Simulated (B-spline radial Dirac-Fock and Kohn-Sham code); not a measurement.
**X-ray scattering factor of Cn**

System: the free copernicium atom in the configuration [Rn] 5f14 6d10 7s1 7p1 (an excited configuration).

Input file task.json (cfg lists n, l and occupation; rrms is the nuclear radius in fm):

```json
{"items": [{
  "Z": 112,
  "q": 0,
  "cfg": [[1, 0, 2], [2, 0, 2], [2, 1, 6], [3, 0, 2], [3, 1, 6], [3, 2, 10], [4, 0, 2], [4, 1, 6], [4, 2, 10], [4, 3, 14], [5, 0, 2], [5, 1, 6], [5, 2, 10], [5, 3, 14], [6, 0, 2], [6, 1, 6], [6, 2, 10], [7, 0, 1], [7, 1, 1]],
  "A": 285,
  "rrms": 6.0716,
  "do": ["scatter"],
  "s": [0.0, 0.05, 0.1, 0.15, 0.2, 0.25, 0.3, 0.35, 0.4, 0.45, 0.5, 0.6, 0.7, 0.8, 0.9, 1.0, 1.1, 1.2, 1.4, 1.6, 1.8, 2.0, 2.5, 3.0, 3.5, 4.0, 5.0, 6.0],
  "pz": [0, 0.1, 0.2, 0.3, 0.4, 0.5, 0.6, 0.8, 1.0, 1.2, 1.4, 1.6, 1.8, 2.0, 2.5, 3.0, 4.0, 5.0, 7.0, 10.0, 15.0, 20.0, 30.0, 40.0, 60.0, 100.0],
  "hv_scatter": [2000, 8047.8, 10000, 17479.3, 20000, 200000, 500000, 1000000]
}]}
```

Command: `python xray_run.py task.json out`

Model: Dirac-Fock densities. Program: a radial B-spline solver. f₀ is the Fourier transform of the spherical electron density, S the Waller-Hartree incoherent function, and s = sin θ/λ. The electron scattering factor follows from the Mott-Bethe formula f_e = 0.023934 Å⁻¹·(Z − f₀)/s².

```
s (Å⁻¹)       f₀       S  f_e (Å)
      0  112.000   0.000        –
   0.05  110.419   1.892   15.133
    0.1  106.572   5.518   12.992
   0.15  101.613   9.247   11.049
    0.2   96.220  12.668    9.442
   0.25   90.840  15.861    8.103
    0.3   85.725  18.947    6.987
   0.35   80.981  21.920    6.060
    0.4   76.625  24.746    5.292
   0.45   72.634  27.420    4.653
    0.5   68.976  29.954    4.119
    0.6   62.513  34.627    3.290
    0.7   57.000  38.802    2.686
    0.8   52.270  42.562    2.234
    0.9   48.203  46.016    1.885
      1   44.704  49.224    1.611
    1.1   41.683  52.209    1.391
    1.2   39.057  54.995    1.212
    1.4   34.681  60.081    0.944
    1.6   31.061  64.590    0.757
    1.8   27.886  68.460    0.621
      2   25.026  71.682    0.520
    2.5   19.263  77.819    0.355
      3   15.591  82.716    0.256
    3.5   13.447  86.973    0.193
      4   11.999  90.558    0.150
      5    9.543  95.735    0.098
      6    7.463  99.138    0.069
```

f₀ starts at the number of electrons, 112, and has fallen to half at s ≈ 0.72 Å⁻¹. The sum of ⟨r²⟩ over the electrons is 92.20 bohr². It fixes the forward electron scattering factor, f_e(0) = (a₀/3)Σ⟨r²⟩ = 16.264 Å.

Values without a named source are computed, but for edge energies of neutral atoms, which are taken from tables.
